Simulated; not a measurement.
All-electron atom: Hg4+ in [Kr] 4d10 4f14 5s1.75 5p6 5d8 6p0.25 (fractional occupations, a model configuration). All-electron calculation, scalar-relativistic Kohn-Sham, PBE, spin-polarised, spherical densities, point nucleus; open shells are filled with parallel spins first (spin-orbit coupling, left out, can overturn this in heavy ions). Program: a radial shooting solver on a logarithmic mesh with Libxc functionals.

Radial electron density D(r) = 4 pi r^2 rho(r):

r (bohr),D(r) (e/bohr),spin D(r)
0.001328,16.63,0.00279
0.001785,24.96,0.00413
0.002419,36.87,0.00597
0.003253,52.06,0.00815
0.004373,70.21,0.0104
0.005926,89.56,0.0121
0.007968,104.8,0.0119
0.0108,111.3,0.00889
0.01452,107.0,0.00399
0.01968,99.13,0.00207
0.02645,103.7,0.0122
0.03585,128.4,0.0404
0.0482,149.9,0.0784
0.06533,138.7,0.127
0.08783,117.7,0.207
0.119,131.6,0.250
0.16,135.1,0.0819
0.2152,91.32,0.0231
0.2916,81.06,0.470
0.3921,90.95,0.426
0.5314,56.17,0.0240
0.7144,28.26,0.914
0.9682,20.88,2.12
1.302,12.35,1.91
1.764,4.300,0.933
2.372,0.9699,0.322
3.215,0.1411,0.0857
4.322,0.01389,0.0123
5.857,0.0004641,0.000456

D(r) has 4 maxima, at r = 0.0110, 0.0514, 0.142, 0.368 bohr, and minima at 0.0213, 0.0914, 0.261 bohr, inside which lie 1.88, 11.00, 30.02 electrons.

The run behind this took 0.37 s on one thread (processor not recorded).
